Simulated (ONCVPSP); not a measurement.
## Before and after: ONCV potential for Am (Z = 95)

```json
{
  "Element": "Am",
  "Generator": "ONCVPSP 4.0.1",
  "Type": "optimised norm-conserving Vanderbilt (ONCV)",
  "Functional": "PBE",
  "Relativity": "scalar-relativistic",
  "Frozen core": "[Xe] 4f14 5d10 6s2",
  "Valence charge": "15",
  "Reference configuration": "5f7 6p6 7s1 (charge +1)",
  "Partial waves": "7s: rc 3.10 bohr, ncon 3, nbas 6, qcut 1.7 1/bohr, 2 projectors, debl 2.6 Ha; 6p: rc 1.60 bohr, ncon 4, nbas 8, qcut 6 1/bohr, 2 projectors, debl 0.4 Ha; d scattering state at 0.17 Ha: rc 3.40 bohr, ncon 4, nbas 8, qcut 2.8 1/bohr, 2 projectors, debl 2.9 Ha; 5f: rc 1.60 bohr, ncon 3, nbas 8, qcut 10 1/bohr, local",
  "Local potential": "the f channel",
  "Core correction": "Teter function, fcfact 2, rcfact 1.35"
}
```

In the p channel the program set the typed energies aside and used -1.073, 0.250 Ha. In the d channel the program set the typed energies aside and used -0.247, 2.653 Ha.

Change: s: qcut 1.5; p: qcut 5.2; d: qcut 2.4; f: qcut 8.7.

Cutoffs: the cutoffs (Ha) at which the residual kinetic energy of the hardest occupied pseudo-wave falls to 1 and 0.1 mHa per electron; they do not see the model core or the augmentation charge, which bear on the density cutoff. Errors are all-electron minus pseudo energies relative to the spin-unpolarised reference configuration.

Question: What does the change do?

Answer: The potential gets neither clearly harder nor softer (41 Ha and 45 Ha → 35 Ha and 68 Ha); the bound ghosts move from s to d, s; the lowest positive-energy flag moves from s at 2.4 eV to s at 12.2 eV; the number of tests with a reliable result goes from 3 to 4; of the 3 tests that both files solve, the error grows in 0 and shrinks in 1 by more than 15 % and 0.3 meV (median size 8.7 → 8.2 meV); the range in which the p phases agree widens (upper end 1.5 → at the end of the scan).

| quantity | base | changed |
| --- | --- | --- |
| cutoff, loose | 41 Ha | 35 Ha |
| cutoff, tight | 45 Ha | 68 Ha |
| loose cutoff by channel | s 3.7 Ha, p 16 Ha, f 41 Ha | s 6.3 Ha, p 21 Ha, f 35 Ha |
| bound ghosts | s | s, d |
| GHOST(+) flags under 300 eV | s at 2.4 eV, d at 3.0 eV, p at 42.6 eV | s at 12.2 eV, d at 45.9 eV, d at 80.5 eV |
| tests with a reliable result | 3 of 4 | 4 of 4 |
| error for 5f7 6p6 7s2, meV [ΔE -6.39 eV] | +6.7 | +6.0 |
| error for 5f7 6p6 7s0, meV [ΔE 11.88 eV] | -8.7 | -8.2 |
| error for 5f6 6p6 7s2, meV [ΔE 1.53 eV] | -112 | -78 |
| s: phases at 3.16 bohr within 0.05 rad from the reference energy up to (Ha; the scan ends near 5) | 0.0 | 0.3 |
| p: phases at 1.62 bohr within 0.05 rad from the reference energy up to (Ha; the scan ends near 5) | 1.5 | to the end of the scan |
| d: phases at 3.45 bohr within 0.05 rad from the reference energy up to (Ha; the scan ends near 5) | 0.1 | -0.1 |
| f: phases at 1.62 bohr within 0.05 rad from the reference energy up to (Ha; the scan ends near 5) | 1.4 | 1.1 |
| rms error of d²Exc/dni dnj with the model core, mHa | 3.44 | 3.41 |

 A true bound ghost makes a file unfit for plane-wave use even where its test errors are small: the radial tests pick states by their node count and pass the ghost by.

The phases are scanned on a grid, which can step over a narrow ghost, so a range of agreement may be shorter than given.

Cost: of two timed runs behind this, the shorter took 4.3 s of wall time and the longer 4.7 s, on one thread (processor not recorded).
